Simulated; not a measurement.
Question: Valence configurations of Rf II (all share [Rn]). All-electron calculation, Dirac Kohn-Sham, PBEsol, spin-unpolarised, spherical densities, finite nucleus; open shells fill j = l - 1/2 first; Fermi nuclear charge, rms radius 5.95 fm (estimated from 0.836 A^(1/3) + 0.57 fm). Program: a radial shooting solver on a logarithmic mesh with Libxc functionals. Order these by energy: 5f14 6d1 7p2; 5f13 6d1 7s2 7p1; 5f14 6d0.5 7s2 7p0.5; 5f14 6d3; 5f14 6d1 7s2; 5f14 6d2.5 7s0.5; 5f13 6d2 7s2; 5f14 6d1.5 7s1.5; 5f14 6d1 7s1.5 7p0.5; 5f14 7s2 7p1.

Answer: From the lowest, in eV above it: 5f14 6d1 7s2 0.000; 5f14 6d1.5 7s1.5 1.249; 5f14 6d0.5 7s2 7p0.5 1.253; 5f14 6d1 7s1.5 7p0.5 2.366; 5f14 7s2 7p1 2.727; 5f14 6d2.5 7s0.5 3.973; 5f14 6d3 5.434; 5f14 6d1 7p2 9.594; 5f13 6d2 7s2 15.821; 5f13 6d1 7s2 7p1 19.553. NIST lists [Rn] 5f14 6d1 7s2 as the ground configuration; this level of theory agrees among the configurations tried. The energies are those of spherical spin-averaged densities, not of single terms.

Cost: 10 timed runs behind this took 0.28 to 0.31 s of wall time each (median 0.3 s), on one thread (processor not recorded).
